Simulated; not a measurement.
Reactions of C₂H₇NO₂, SMILES `NCC(O)O`.

Gas-phase electronic energies from the program, PBE0-D4/def2-TZVP geometries. CCSD(T)/CBS adds triple-zeta CCSD(T) − MP2 to the extrapolated MP2 energy (def2 sets, frozen cores). This one scheme is used for every species, atoms too. For atomizations the MP2-based limit and the directly extrapolated one differ by several kJ/mol either way, and by 10 to 25 for some Ge, Se and Sn compounds, so smaller differences from it don't rank the levels. No spin–orbit coupling; open shells (•) take unrestricted orbitals. Spin–orbit coupling would lower the free atoms: a little for C, O. def2 core potentials past Kr. For In outer-core shells are correlated without core-valence functions, so the limit isn't a true one: a few kJ/mol of doubt a bond, and 10 to 20 or more in all where bonds break to atoms. Each species was taken in one conformer, which may not be the lowest.

| reaction | CCSD/CBS(def2) (kJ/mol) | MP2/CBS(def2) (kJ/mol) |
| --- | --- | --- |
| `NCC(O)O` + H₂O → `OCC(O)O` + NH₃ | 17 | 21 |
| `NCC(O)O` → 2 C• + 7 H• + N• + 2 O• | 4489 | 4650 |
| `NCC(O)O` + `[OH][InH2]` → `NC[O][InH2]` + `OCO` | 59 | 64 |
| `NCC(O)O` + H₂ → `NCCO` + H₂O | -51 | -46 |

Give the CCSD(T)/CBS values in the same order. (An estimate is asked.)

The calculation gave: 17, 4564, 59, -46 kJ/mol.

Largest T1 diagnostic: 0.017, for `[OH][InH2]`.

Wall times of runs on species here (2 to 12 atoms): PBE0-D4/def2-TZVP relaxation (9 runs), 0.15 to 84 s each; PBE0-D4/def2-TZVP vibrational analysis (6 runs), 0.15 s to 4.9 min each. They ran on 2 to 4 threads of various AMD EPYC, Arm Neoverse and Intel Xeon processors (where recorded). Some hosts were shared, so the times are rough. The program was a development build.
